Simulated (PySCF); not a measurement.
An unknown gives this computed stick spectrum. Level of theory: TDDFT PBE0/def2-SVPD, vertical, gas phase, core orbitals frozen in the response in PySCF 2.14.0, density-fitted response routines. Geometries: GFN2-xTB, one conformer each.

```csv
state,λ (nm),f
S1,451.4,0.0000
S2,277.1,0.110
S3,243.6,0.0085
S4,233.5,0.0009
S5,220.0,0.0031
S6,219.5,0.012
S7,206.5,0.015
S8,201.5,0.103
```

Triplets computed (Tamm–Dancoff): 2.34, 2.88, 4.77 eV.

Orbital energies (eV): HOMO-3 -9.23, HOMO-2 -8.94, HOMO-1 -7.44, HOMO -6.68, LUMO -2.26, LUMO+1 -0.40, LUMO+2 -0.01.

Question: Which candidate is it?
A. `CSC=C=S`
B. `CO[SiH2]C/C=C\Cl`
C. `C#CC[Si](C)(C)[SiH3]`
D. `CC(=S)S[SiH2]Cl`

Answer: D. Its S1 lies at 2.75 eV; the nearest of the others has S1 at 1.59 eV. S1 is HOMO→LUMO (100%). S1 has the pattern of n→π* at C=S. At the same level the other candidates give, for their lowest levels:
- `C#CC[Si](C)(C)[SiH3]`: 194 nm (f 0.002); 189 nm (f 0.029); 186 nm (f 0.007); 183 nm (f 0.007); 181 nm (f 0.003); T1 5.37 eV; HOMO -7.28, LUMO 0.29 eV
- `CO[SiH2]C/C=C\Cl`: 200 nm (f 0.097); 194 nm (f 0.003); 191 nm (f 0.247); 183 nm (f 0.005); 178 nm (f 0.000); T1 4.09 eV; HOMO -6.98, LUMO -0.08 eV
- `CSC=C=S`: 782 nm (f 0.000); 312 nm (f 0.000); 251 nm (f 0.000); 242 nm (f 0.048); 235 nm (f 0.018); T1 1.21 eV; HOMO -5.83, LUMO -2.67 eV

Conformer computed: `[CH3:1][C:2](=[S:3])[S:4][SiH2:5][Cl:6]`: C1–C2–S4–Si5 178°, C2–S4–Si5–Cl6 -72°.

Cost: 4 timed runs behind this (TDDFT PBE0/def2-SVPD; inputs of 9 to 19 atoms) needed 11 to 99 s of wall time each, on one thread of Arm Neoverse N1 (where recorded). Some hosts were shared with other jobs.
